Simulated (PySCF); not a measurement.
HKO, singlet, geometry from GFN2-xTB (such geometries of metal compounds can be far from the true shape).

PySCF was given this input:
```python
from pyscf import gto, scf, dft

mol = gto.Mole()
mol.atom = '''
    K    -0.515992   -0.253325   -0.435053
    O     1.047786    0.444316    0.880931
    H     1.421565    1.258641    1.218564
'''
mol.basis = 'def2-tzvp'
mol.charge = 0
mol.spin = 0
mol.verbose = 4
mol.build()

mf = dft.RKS(mol)
mf.xc = 'wb97m_v'
mf = mf.density_fit(auxbasis='def2-universal-jkfit')
mf.kernel()
```

Q: What is the computed nuclear repulsion energy (DF-WB97M-V/def2-TZVP in PySCF)?

A: 45.0606 Eh

Q: What dipole moment does DF-WB97M-V/def2-TZVP give?

A: 7.12 D

Q: Estimate the total energy that DF-WB97M-V/def2-TZVP returns for this input.

A: -675.7439 Eh

Q: What is the computed number of basis functions (DF-WB97M-V/def2-TZVP)?

A: 70
